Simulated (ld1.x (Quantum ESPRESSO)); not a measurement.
**Building the PAW potential for Pt (Z = 78) (PBE, scalar-relativistic).**

ld1.x (Quantum ESPRESSO) 7.5 input, shortened:

```
&input
   title='Pt', zed=78., rel=1, dft='PBE', iswitch=3,
   config='[Xe] 4f14 5d9 6s1 6p0'
 /
 &inputp
   pseudotype=3, lpaw=.true., tm=.true., lloc=-2, rcloc=1.10,
   nlcc=.true., new_core_ps=.true., rcore=0.95,
   which_augfun='BG', rmatch_augfun=0.85
 /
6
5S  1  0   2.00   0.00  1.35  1.70  0.0
6S  2  0   1.00   0.00  1.35  1.70  0.0
5P  2  1   6.00   0.00  1.75  2.10  0.0
6P  3  1   0.00   0.00  1.75  2.10  0.0
5D  3  2   9.00   0.00  1.10  1.25  0.0
5D  3  2   0.00   0.10  1.10  1.25  0.0
 &test
   configts(1)='5s2 5p6 5d9 6s1 6p0'
 /
```

All-electron outer shells of the reference configuration (PBE, scalar-relativistic, ld1.x):

```
shell  level (eV)  outermost node (bohr)  outermost maximum (bohr)
   4d     -306.83                   0.20                      0.42
   5s     -101.82                   0.49                      0.87
   4f      -70.08                      –                      0.38
   5p      -56.02                   0.53                      0.98
   5d       -6.14                   0.57                      1.26
   6s       -5.66                   1.14                      2.38
   6p       -0.84                   1.36                      3.69
```

Results:

- Configuration tests: test run stopped at test 1 of 7 (negative rho)
- Lowest eigenvalue of the overlap operator: -0.23 (p channel); it is negative, so in a basis up to 400 Ry S is not positive definite and the file is unfit for use

The ghost test of this file was not conclusive. Its overlap operator is not positive definite in a basis up to 400 Ry (lowest eigenvalue p -0.23), so the file is unfit for use: the generalised eigenproblem breaks down once the basis is large enough, and its test numbers describe a broken file.

Generation and tests took about 2 s on one core of a shared server CPU.
